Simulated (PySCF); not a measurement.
C2H4O2, charge -1, doublet, at a GFN2-xTB geometry (a state made from the parent by changing its charge; the spin is typed, not shown lowest) (in this run its highest filled SCF level lies above zero, so its values depend strongly on the basis, on diffuse functions most of all); PBE/6-31G run with PySCF.

A correct input:

The PySCF input:
```python
from pyscf import gto, scf, dft

mol = gto.Mole()
mol.atom = '''
C 
O  1 1.380291
C  2 1.509691 1 113.262152
O  3 1.283389 2 118.577872 1 12.635130
H  1 1.105294 2 111.424598 3 112.379706
H  1 1.103663 5 108.106212 2 -121.865870
H  1 1.101865 6 109.107948 5 118.378886
H  3 1.113950 4 120.001094 7 -136.349201
'''
mol.basis = '6-31g'
mol.charge = -1
mol.spin = 1
mol.verbose = 3
mol.build()

mf = dft.UKS(mol)
mf.xc = 'pbe'
mf.kernel()
mf.analyze()
```

It converges to -228.66064 Eh.

Edit:
```diff
 mf.xc = 'pbe'
+mf.max_cycle = 4
 mf.kernel()
```

Problem. Predict the outcome of the edited job.

Solution. max_cycle is too small for the SCF. The run doesn't converge: `SCF not converged.`.

Edit:
```diff
 O  3 1.283389 2 118.577872 1 12.635130
-H  1 1.105294 2 111.424598 3 112.379706
+H  8 1.105294 2 111.424598 3 112.379706
 H  1 1.103663 5 108.106212 2 -121.865870
```

Problem. Predict the outcome of the edited job.

Solution. Row 5 of the Z-matrix refers to an atom that comes later. The run stops with an error: `IndexError: list index out of range`.

Edit:
```diff
 mf = dft.UKS(mol)
-mf.xc = 'pbe'
+mf.xc = 'peb'
 mf.kernel()
```

Problem. What happens when this is run?

Solution. The functional is misspelt as peb. The run stops with an error: `KeyError: "LibXCFunctional: name 'PEB' not found."`.

Edit:
```diff
 mf.xc = 'pbe'
+mf.max_cycles = 200
+mf.conv_tol = 1e-2
 mf.kernel()
```

Problem. What does the program do after this edit?

Solution. mf.max_cycles is no attribute (max_cycle is), and conv_tol is loose. The run ends without an error, but with the wrong result: -228.64958 Eh against -228.66064 Eh for the correct input (6.94 kcal/mol).
